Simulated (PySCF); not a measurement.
A side-by-side comparison of computed properties.

First species: C₇H₁₄Ge.
Geometry (PBE0-D3(BJ)/def2-SVP, Å), atoms numbered from 1 in this order:
```xyz
22
C7H14Ge angstrom
C      3.4796    1.0966   -0.5535
C      3.0787   -0.1453   -0.2651
C      2.0151   -0.5121    0.7101
Ge     0.3336   -0.9610   -0.2155
C     -1.3447   -1.1016    0.8205
C     -2.0206   -0.2040   -0.2509
C     -3.1277    0.7054    0.2540
C     -0.7961    0.5116   -0.8823
H      3.0579    1.9671   -0.0402
H      4.2453    1.2860   -1.3098
H      3.5349   -0.9800   -0.8135
H      1.7946    0.3166    1.4013
H      2.3037   -1.3893    1.3121
H      0.5716   -2.1068   -1.2247
H     -1.2386   -0.5658    1.7792
H     -1.8254   -2.0708    1.0142
H     -2.4429   -0.8741   -1.0215
H     -2.7421    1.3944    1.0240
H     -3.9503    0.1269    0.7040
H     -3.5490    1.3164   -0.5603
H     -0.5509    1.4383   -0.3356
H     -0.8697    0.7484   -1.9526
```

Second species: C7H14Ge.
InChI=1S/C7H14Ge/c1-3-6-5-8-7(6)4-2/h4,6-7H,2-3,5,8H2,1H3/t6-,7+/m1/s1

Levels: B3LYP/def2-SVPD for dipole moment, HOMO energy, LUMO energy, HOMO–LUMO gap, static isotropic polarisability and electronic spatial extent ⟨r²⟩ about the centre of nuclear charge; TDDFT B3LYP/def2-SVPD for lowest singlet excitation; TDA B3LYP/def2-SVPD for lowest triplet excitation (Tamm–Dancoff); ΔSCF B3LYP/def2-SVPD for vertical ionisation energy; PBE0-D3(BJ)/def2-SVP for rotational constant A and rotational constant C. Geometries: PBE0-D3(BJ)/def2-SVP. Each structure is a single optimised conformer of the isolated species, non-relativistic unless stated. Electronic properties by PySCF.

The conformers computed, where there is a choice (atom-mapped SMILES and torsion angles):
- `[CH2:1]=[CH:2][CH2:3][Ge@H:4]1[CH2:5][C@@H:6]([CH3:7])[CH2:8]1`: C1–C2–C3–Ge4 102°, C2–C3–Ge4–C5 -167°
- `[CH2:1]=[CH:2][C@@H:3]1[GeH2:4][CH2:5][C@H:6]1[CH2:7][CH3:8]`: C1–C2–C3–Ge4 -122°, C5–C6–C7–C8 -63°

```json
{"property": "dipole moment", "column X": "0.66 D", "column Y": "0.47 D"}
{"property": "HOMO energy", "column X": "-6.50 eV", "column Y": "-6.65 eV"}
{"property": "LUMO energy", "column X": "-0.27 eV", "column Y": "-0.13 eV"}
{"property": "HOMO–LUMO gap", "column X": "6.23 eV", "column Y": "6.52 eV"}
{"property": "lowest singlet excitation", "column X": "5.72 eV", "column Y": "6.19 eV"}
{"property": "lowest triplet excitation (Tamm–Dancoff)", "column X": "4.09 eV", "column Y": "4.19 eV"}
{"property": "static isotropic polarisability", "column X": "119.7 au", "column Y": "118.5 au"}
{"property": "vertical ionisation energy", "column X": "8.42 eV", "column Y": "8.50 eV"}
{"property": "electronic spatial extent ⟨r²⟩ about the centre of nuclear charge", "column X": "1731 bohr²", "column Y": "1748 bohr²"}
{"property": "rotational constant A", "column X": "1.494 GHz", "column Y": "3.214 GHz"}
{"property": "rotational constant C", "column X": "0.668 GHz", "column Y": "0.705 GHz"}
```

Task: Which column belongs to which species?

Result: Column X is the second species and column Y the first. The first has 22 atoms and 88 electrons, the second 22 and 88.

Task: How does each property change from the first species to the second?

Result: dipole moment +0.19 D; HOMO energy +0.15 eV; LUMO energy -0.14 eV; HOMO–LUMO gap -0.29 eV; lowest singlet excitation -0.47 eV; lowest triplet excitation (Tamm–Dancoff) -0.10 eV; static isotropic polarisability +1.2 au; vertical ionisation energy -0.08 eV; electronic spatial extent ⟨r²⟩ about the centre of nuclear charge -17 bohr²; rotational constant A -1.720 GHz; rotational constant C -0.037 GHz.

On the first: The ΔSCF ionisation energy exceeds −ε(HOMO) by 1.85 eV with B3LYP. In wavenumbers S1 is 49900 cm⁻¹ (1 eV = 8065.54 cm⁻¹). Relativistic effects, spin–orbit coupling among them, are left out although an element past zinc is present.

On the second: The ΔSCF ionisation energy exceeds −ε(HOMO) by 1.92 eV with B3LYP. In wavenumbers S1 is 46200 cm⁻¹ (1 eV = 8065.54 cm⁻¹). The calculation is non-relativistic and has no spin–orbit coupling, an omission that weighs most on germanium.

Wall times with 22 atoms in the input: PBE0-D3(BJ)/def2-SVP geometry optimisation (2 runs), 6.1 to 8.7 min each; TDDFT B3LYP/def2-SVPD (2 runs), 9.3 to 16 min each. They ran on one thread of Arm Neoverse N1. Each time covers all that its run computed. The hosts were shared with other jobs.
